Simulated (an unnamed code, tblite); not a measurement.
Cost and result up the ladder for ScC4 (5 atoms). Total charge 0; doublet. Geometry: PBE0-D4/def2-SVP.

```xyz
5

Sc   -0.726    0.661   -0.997
C    -1.153   -1.235   -0.035
C    -0.080   -0.863    0.524
C     0.847    0.165    0.529
C     1.112    1.273   -0.021
```

The unnamed code on 4 threads of Intel Xeon 6975P-C on a shared host; xTB runs through tblite. Times are rough, summed over both states, and most runs start from the orbitals of an earlier one. No level here is sound enough to serve as a yardstick. The other state is a singlet.

The xTB rows come from tblite. The structure comes from a short search, and lower isomers may exist.

Run but left out: HF/def2-TZVPP, MP2/def2-TZVPP, CCSD/def2-TZVPP, CCSD(T)/def2-TZVPP (doublet: ⟨S²⟩ 1.55, where a pure state has 0.75).

Raw xTB energies of ions are shifted by several eV, and xTB has no spin-polarisation term.

```csv
level,functions,wall time,vertical IE (eV),remarks
GFN1-xTB,25,–,13.35,–
GFN2-xTB,25,–,12.03,–
PBE-D4/def2-TZVP,169,2.8 s,6.69,restricted SCF unstable in HF (+1 singlet)
PBE0-D4/def2-TZVP,169,5 s,6.84,restricted SCF unstable in HF (+1 singlet)
r2SCAN-D4/def2-TZVP,169,5.4 s,6.76,restricted SCF unstable in HF (+1 singlet)
```
